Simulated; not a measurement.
Abstraction of Br: InH2Br + SiH(CH3)2 → InH2 + SiH(CH3)2Br

Species: InH2Br `[Br][InH2]`, singlet; SiH(CH3)2, doublet; InH2 `[InH2]`, doublet; SiH(CH3)2Br, singlet. A radical takes Br: the energy is the difference in strength between the In–Br bond broken and the Si–Br bond made.

Shapes, held fixed at every level: PBE0-D4/def2-TZVP. Programs: an electronic-structure code. The zero-point and thermal change to 298 K, harmonic and unscaled (PBE0-D4/def2-TZVP), is -1.1 kJ/mol.

| level | kind | ΔH(298 K) (kJ/mol) | less CCSD(T)/def2-TZVPP | core time (sum over the molecules) |
| --- | --- | --- | --- | --- |
| HF/def2-SVP | Hartree–Fock | -36.0 | +12.4 | – |
| HF/def2-TZVPP | Hartree–Fock | -37.4 | +11.0 | – |
| PBE-D4/def2-TZVPP | GGA | -46.3 | +2.1 | 22 s |
| B3LYP-D4/def2-TZVPP | global hybrid | -51.1 | -2.7 | 36 s |
| r2SCAN0-D4/def2-TZVPP | global hybrid | -46.3 | +2.1 | 42 s |
| wB97M-V/def2-TZVPP | range-separated hybrid | -58.1 | -9.7 | 91 s |
| CCSD(T)/def2-TZVPP | coupled cluster or CI | -48.4 | 0.0 | 29 min |

The highest level, CCSD(T)/def2-TZVPP, gives ΔH(298 K) = -48.4 kJ/mol; the levels span -58.1 to -36.0. The column of differences is taken from that level and isn't an error. No measured value is set beside it here. Open shells run unrestricted unless RO is named. For atoms past krypton def2 sets carry core potentials with scalar relativity. Relativity is left out for Br unless named. Correlated rows may include outer-core shells of Br, In, which these sets cover unevenly. Core time is wall time times threads, on shared x86 and Arm servers, and rough.

Run times: 28 timed runs behind this (inputs of 3 to 11 atoms) needed 0.5 s to 11 min of wall time each (median 4 s), on 2 to 4 threads of Intel Xeon Platinum 8259CL or Intel Xeon at 2.6 GHz (where recorded). For example: PBE-D4/def2-TZVPP single point (4 runs), 0.9 to 3.9 s each; PBE0-D4/def2-TZVP vibrational analysis (4 runs), 11 s to 2.1 min each. The times give a sense of scale, and aren't a controlled comparison. Some hosts were shared, and the program was a development build.
